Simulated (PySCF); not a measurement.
AsF3, charge -1, doublet, geometry from GFN2-xTB (a state made from the parent by changing its charge; the spin is typed, not shown lowest) (in this run its highest filled SCF level lies above zero, so its values depend strongly on the basis, on diffuse functions most of all); BLYP/6-31G, TDA in PySCF.

This input is right and runs as meant.

Input for PySCF:
```python
from pyscf import gto, scf, dft, tdscf

mol = gto.Mole()
mol.atom = '''
    F    -0.19021477   -2.01491547    0.05902541
    As   -0.33383984    0.01620001    0.04310150
    F     1.42046161   -0.06892974   -0.18339341
    F    -0.00616741    2.02444517   -0.03367084
'''
mol.basis = '6-31g'
mol.charge = -1
mol.spin = 1
mol.verbose = 4
mol.build()

mf = dft.UKS(mol)
mf.xc = 'blyp'
mf.kernel()
td = mf.TDA()
td.nstates = 5
td.kernel()
td.analyze()
```

It converges to -2535.08025 Eh.

Edit:
```diff
 mf.kernel()
-td = mf.TDA()
+td = mf.TDDFT_TDA()
 td.nstates = 5
```

**Question.** What does the program do after this edit?

**Answer.** The class name is misspelt. The run stops with an error: `AttributeError: 'UKS' object has no attribute 'TDDFT_TDA'`.

Edit:
```diff
 td = mf.TDA()
-td.nstates = 5
+td.nstate = 5
 td.kernel()
```

**Question.** What happens when this is run?

**Answer.** td.nstate is no attribute, so the default of three states ran. The run ends without an error and gives excitation energies of 2.77, 3.08, 3.34 eV, where the correct input gives 2.77, 3.08, 3.34, 3.52, 3.61 eV.

Edit:
```diff
 td.nstates = 5
+td.analyze()
 td.kernel()
-td.analyze()
```

**Question.** What happens when this is run?

**Answer.** td.analyze() was called ahead of td.kernel(). The run stops with an error: `TypeError: unsupported operand type(s) for *: 'NoneType' and 'float'`.
